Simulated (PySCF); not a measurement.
Isomers of C4H7ClSi. The calculation used TDDFT CAM-B3LYP/def2-SVPD, vertical, gas phase, core orbitals frozen in the response in PySCF. Geometries: GFN2-xTB; one conformer of each isolated species. Triplets are in the Tamm–Dancoff approximation.

Task: Rank by computed S1–T1 gap, lowest first.
A. `Cl[C@H]1C=CC[SiH2]1`
B. `Cl[SiH2][C@H]1C=CC1`
C. `C[SiH2]C#CCCl`
D. `C1([C@H](C)C=1)[SiH2]Cl`
E. `ClC/C=C1\C[SiH2]1`
F. `ClCC1=CC[SiH2]1`

Result: C (0.78 eV), E (1.21 eV), D (1.63 eV), A (1.83 eV), F (2.16 eV), B (2.32 eV).

```
              SMILES  S1−T1 (eV)  S1 (eV)  T1 (eV)    S1 mainly    T1 mainly  f(S1)
       C[SiH2]C#CCCl        0.78     5.57     4.80    H→L (85%)  H-1→L (67%)  0.000
   ClC/C=C1\C[SiH2]1        1.21     5.18     3.97    H→L (87%)  H-1→L (78%)  0.002
C[C@@H]1C=C1[SiH2]Cl        1.63     5.35     3.72  H-1→L (91%)    H→L (84%)  0.001
 Cl[C@H]1C=CC[SiH2]1        1.83     6.16     4.33  H-1→L (55%)    H→L (67%)  0.010
     ClCC1=CC[SiH2]1        2.16     6.38     4.21    H→L (40%)    H→L (80%)  0.053
 Cl[SiH2][C@H]1C=CC1        2.32     6.59     4.27    H→L (90%)    H→L (52%)  0.125
```

H and L stand for HOMO and LUMO. For `C[SiH2]C#CCCl`, `ClC/C=C1\C[SiH2]1`, `C[C@@H]1C=C1[SiH2]Cl` and `Cl[C@H]1C=CC[SiH2]1` the leading configurations of S1 and T1 differ. Singlets come from full response and triplets from the Tamm–Dancoff approximation.

Time and hardware: 6 timed runs behind this (TDDFT CAM-B3LYP/def2-SVPD; inputs of 13 atoms) took 82 s to 1.9 min of wall time each (median 88 s), on one thread of Intel Xeon at 2.5 GHz. The hosts were shared with other jobs.
